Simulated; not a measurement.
An input meant for Ti(NH2)F3 (TiNF₃H₂) (charge 0, singlet; scaled by 1.12).

```yaml
crystal:
  periodic: [false, false, false]
  atoms:
    - {symbol: Ti, position_ang: [0.009055, 0.009989, -0.802591]}
    - {symbol: N, position_ang: [0.018179, 0.025040, 1.257919]}
    - {symbol: H, position_ang: [0.868640, -0.365475, 1.908402]}
    - {symbol: H, position_ang: [-0.851272, 0.384962, 1.901390]}
    - {symbol: F, position_ang: [1.859763, -0.041784, -1.398139]}
    - {symbol: F, position_ang: [-0.983259, 1.570038, -1.413738]}
    - {symbol: F, position_ang: [-0.921083, -1.582769, -1.453244]}
basis:
  gaussian: {orbitals: def2-SVPD}
hamiltonian: {xc: {name: HF}}
correlation: {active_space: {window: {electrons: 3, orbitals: 2}}}
scf: {lower_state_search: light}
```

```sh
$ dft run in.yaml --threads 4 --pin off --events-out ev --progress --plain --max-ram 3916MiB
```

Output, abridged:

```
Functional definition: HF
1375 factors; integrals over basis functions are off by at most 1.0e-3 eV
mean field evaluation 1: about -32698.7511 eV, gradient 7.3e1 eV
mean field evaluation 2: about -32698.8060 eV, gradient 7.3e1 eV
mean field evaluation 4: about -32710.3607 eV, gradient 1.3e1 eV
mean field evaluation 8: about -32710.7177 eV, gradient 7.0e-1 eV
mean field evaluation 16: about -32710.7216 eV, gradient 3.7e-6 eV
mean field -32710.72164315 eV, -1202.0968482622 hartree, gradient 3.7e-6 eV, S^2 0.000000; 0 other end points of the search recorded, 0 dependent functions left out
reference -32710.72164315 eV, -1202.0968482622 hartree; 29, 29 occupied and 110, 110 virtual orbitals, 1375 factors
Error: 3 electrons in 2 orbitals form no window around the highest filled level of the reference
```

What is wrong with this run?

The active space doesn't fit the electrons. The run stopped with an error.

Cost: the run behind this (7 atoms in its input) lasted 1.1 s of wall time on 4 threads of Arm Neoverse V1. The host was shared, so the time is rough. The program was a development build.
